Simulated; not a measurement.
Values are calculated unless marked as measured or tabulated.
Q: Spin polarisation of the 3p3 shell in P. Start: [Ne] 3s2 3p(up 1.5, down 1.5); electrons of 3p are moved from spin down to spin up, other shells keep equal spins. Code: a radial shooting solver on a logarithmic mesh with Libxc functionals. Model: scalar-relativistic Kohn-Sham, SCAN, spin-polarised, spherical densities, finite nucleus; meta-GGA in the generalised Kohn-Sham scheme; Fermi nuclear charge, rms radius of each element as measured or else 0.836 A^(1/3) + 0.57 fm. Estimate the energy gained and the exchange splitting at a moment of 2.25 Bohr magnetons.

A: At moment 2.25 the spin-polarisation energy is -1.373 eV and the 3p exchange splitting 2.490 eV, that is 1.107 eV per Bohr magneton; E = -I m^2/4 would give I = 1.085 eV.

Cost: of two timed runs behind this, the shorter took 0.17 s of wall time and the longer 0.29 s, on one thread (processor not recorded).
